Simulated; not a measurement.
The structure below was handed to an optimiser as a first guess. CHCl, start shape: bent 150.

```xyz
3

C      0.2293     0.0000    -0.2466
H      1.2658     0.0000     0.0311
Cl    -1.4950     0.0000     0.2154
```
Charge 0, spin multiplicity 1.

Level of theory: frozen-core CCSD(T)/def2-TZVP, restricted.

After 6 energy evaluations the energy has fallen by 39.9 kcal/mol and the intended bonds are there, in a shape that is bent, 102°. The end point (Cs): minimum.

Final geometry:
```xyz
3

C      0.2268     0.0000    -0.5628
H      0.9965     0.0000     0.2405
Cl    -1.2232     0.0000     0.3222
```

The log notes that the restricted HF determinant, a minimum among restricted ones, is lowered by spin polarisation, as is common in HF with low-lying triplets, stretched bonds or diradicals. The multiplicity was held at 1; other spin states were not compared, and one may lie lower. Bonds are judged by distance (1.2 times the sum of covalent radii, 1.32 for bridging hydrogen, 1.5 where pieces are held stiffly; atoms across a flat four-ring of two O, N, S or halogen bridges, and doubly bridged s-block atoms, are not joined).
